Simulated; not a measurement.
The numbers below are computed, except where a source is named.
All-electron atom: Po IV in [Hg] 6p1.

Level of theory: scalar-relativistic Kohn-Sham, SCAN, spin-polarised, spherical densities, finite nucleus; open shells are filled with parallel spins first (spin-orbit coupling, left out, can overturn this in heavy ions); meta-GGA in the generalised Kohn-Sham scheme; Fermi nuclear charge, rms radius 5.5628 fm (a radial shooting solver on a logarithmic mesh with Libxc functionals).

Energy parts (eV):
part                       energy
total                  -603737.45
kinetic                 686775.15
electron-nucleus      -1508140.72
Hartree                 228606.77
exchange-correlation    -10978.65

Orbitals (lengths in bohr, moments of r in powers of bohr):
orbital  occ.  eigenvalue (eV)       <r^4>      <r^2>
1s up       1        -93348.91   3.138e-07  0.0003356
1s down     1        -93348.89   3.138e-07  0.0003356
2s up       1        -16903.84  0.00004476   0.005071
2s down     1        -16903.83  0.00004476   0.005071
2p up       3        -14423.57  0.00003779   0.004358
2p down     3        -14423.55  0.00003779   0.004358
3s up       1        -4138.884    0.001595    0.03253
3s down     1        -4138.869    0.001595    0.03253
3p up       3        -3429.089    0.001804    0.03393
3p down     3        -3429.071    0.001804    0.03393
3d up       5        -2724.538    0.001391    0.02818
3d down     5        -2724.518    0.001391    0.02818
4s up       1        -992.2285     0.03420     0.1543
4s down     1        -992.2094     0.03420     0.1543
4p up       3        -758.6940     0.04612     0.1771
4p down     3        -758.6764     0.04612     0.1771
4d up       5        -493.8301     0.06124     0.1978
4d down     5        -493.8039     0.06123     0.1978
4f up       7        -204.2462     0.09162     0.2191
4f down     7        -204.2037     0.09160     0.2190
5s up       1        -204.0723      0.7715     0.7355
5s down     1        -204.0864      0.7738     0.7367
5p up       3        -137.7106       1.331     0.9521
5p down     3        -137.7730       1.330     0.9522
5d up       5         -62.8980       3.912      1.556
5d down     5         -62.7607       3.834      1.541
6s up       1         -44.2928       25.24      4.187
6s down     1         -43.5672       24.28      4.119
6p up       1         -30.5880       55.32      6.187

The highest occupied level is 6p up at -30.588 eV. Summed over all electrons, <r^2> = 44.17 bohr^2, which gives a Langevin (diamagnetic) susceptibility term of -35 x 10^-6 cm^3/mol. For comparison, the ionisation energy in NIST's Atomic Spectra Database is 36 eV (theoretical). In exact Kohn-Sham theory the highest level is minus the ionisation energy, but local and semilocal functionals leave it too shallow, through self-interaction and a potential that decays too fast; potentials with the right tail come closer. Spin moment in Bohr magnetons: 1. The spin density at the nucleus is -5.25 e/bohr^3 (1s -0.28, 2s 0.12, 3s 0.62, 4s 0.92, 5s 4.99, 6s -11.63). The density falls to 0.001 e/bohr^3 at r = 3.67 bohr. The electron density at the nucleus is 3.486e+06 e/bohr^3 (large components only).

Empty levels of this run are not shown, since the potential may be unsettled where no density lies.

Timing: the run behind this needed 0.28 s (wall time) on one thread (processor not recorded).
